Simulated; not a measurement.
# Worked example: C3H7N + SiH3Te → C3H6N + SiH3(TeH)

Species: C3H7N `C=CCN`, singlet; SiH3Te `[SiH3][Te]`, doublet; C3H6N `C=CC[NH]`, doublet; SiH3(TeH), singlet. A radical takes H: the energy is the difference in strength between the N–H bond broken and the Te–H bond made.

Shapes, held fixed at every level: PBE0-D4/def2-TZVP. Flexible molecules stand in one conformer, not always the lowest. Programs: an electronic-structure code. The zero-point and thermal change to 298 K, harmonic and unscaled (PBE0-D4/def2-TZVP), is -19.3 kJ/mol.

At CCSD(T)/def2-TZVPP; 1 Eh = 2625.50 kJ/mol:

```
  species  energy (Eh)
    C3H7N  -172.948394
   SiH3Te  -558.289007
    C3H6N  -172.280724
SiH3(TeH)  -558.905295
```

Question: Work out ΔH(298 K) of the reaction at this level.

Answer: 
1. Products less reactants: (-172.280724) + (-558.905295) − [(-172.948394) + (-558.289007)] = 0.051382 Eh = +134.9 kJ/mol.
2. With the thermal change: +134.9 + (-19.3) = +115.6 kJ/mol.

Other levels give +102.8 (r2SCAN-D4/def2-TZVPP) to +138.9 kJ/mol (MP2/def2-SVP). No measured value is set beside it here. Open shells run unrestricted. For atoms past krypton def2 sets carry core potentials with scalar relativity. Outer-core shells of Te are correlated, in sets that cover them unevenly.

Run times: 28 timed runs behind this (inputs of 5 to 11 atoms) took 1.4 to 97 s of wall time each (median 3.9 s), on 2 to 4 threads of AMD EPYC 7R13 or Intel Xeon Platinum 8488C (where recorded), plus one NVIDIA H100 GPU for one of the runs. Some hosts and some GPUs were shared, and the program was a development build.
